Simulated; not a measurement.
Saddle point of CH$_{7}$NO$_{2}$Si, singlet (CH₇NO₂Si ([CH3][NH][SiH]([OH])[OH]) → SiH₂O₂ ([OH][Si][OH]) + CH₅N ([CH3][NH2]) (still joined by a long Si–N bond); bonds formed: N2–H4; bonds broken: Si1–H4; bonds weakened to dative contacts: Si1–N2), PBE0-D4/def2-TZVP structure:

```
12
angstrom
Si -0.9912 0.9574 0.0255
N -0.0586 -0.5682 -0.5757
C 0.4837 -1.5472 0.3448
H -1.4525 -0.5026 -0.4667
O -0.6600 2.0409 -1.1803
O -0.2713 1.3982 1.4465
H 0.3196 -0.6056 -1.5164
H -0.1386 -1.5570 1.2463
H 1.5018 -1.2990 0.6599
H 0.4835 -2.5527 -0.0836
H 0.2553 2.3048 -1.3134
H 0.5284 1.9308 1.4128
```

Energies are electronic, without zero-point energy. Barriers and step energies count from the start structure reached by relaxing down the imaginary mode; all methods use the PBE0-D4 structures, on which another method's saddle can fall below an end. Basis: def2-TZVPP, with def2-QZVPP for the basis limit; cores frozen in the correlated methods. B3LYP uses VWN-RPA correlation. Extrapolation: Hartree–Fock as exp(−7.88 √X), correlation as X^−2.97.

```csv
method,barrier (kJ/mol),step energy (kJ/mol)
SPW92,263.5,126.1
PBE-D4,273.9,124.8
BLYP-D4,283.9,125.5
r2SCAN-D4,303.1,150.2
B97M-V,307.6,144.8
PBE0-D4,?,140.6
B3LYP-D4,310.6,139.4
r2SCAN0-D4,?,156.4
BHLYP-D4,348.4,155.7
CAM-B3LYP-D4,326.2,147.4
wB97X-V,330.5,149.2
wB97M-V,321.0,136.6
B2PLYP,320.1,147.2
PBE-QIDH,331.1,155.1
RPA on PBE,317.6,138.4
HF,?,175.0
MP2,326.8,154.9
CCSD,340.0,149.3
CCSD(T),325.3,144.9
```

Question: Fill in the withheld barriers. (Judge from chemistry; the value comes from the calculation.)

Answer: Computed: r2SCAN0-D4 324.9; HF 403.8; PBE0-D4 307.0 kJ/mol. Each is the energy of the saddle less that of the start structure, by the same method.

For comparison, the barrier by CCSD(T) at an estimated basis limit (MP2 extrapolated from triple and quadruple zeta, plus CCSD(T) − MP2 in triple zeta) is 323.5 kJ/mol.

No T1 diagnostic of these runs exceeds 0.014. The restricted Hartree–Fock reference is unstable towards an unrestricted one at one or more of these structures.

Losses and insertions of silylenes and their heavier kin drive the gas-phase chemistry of silicon and germanium vapour deposition.

Labels in which every atom is bracketed show which atoms are joined, not bond orders.

For scale, one of the runs: CCSD(T)/def2-TZVPP, 264 basis functions, launched by `dft run in.yaml --threads 8 --pin off --events-out ev --progress --plain --max-ram 19148MiB`. The run took 110 s on 8 CPU threads of an Arm Neoverse V1 (shared host), with 6.7 GiB of host memory at its peak.
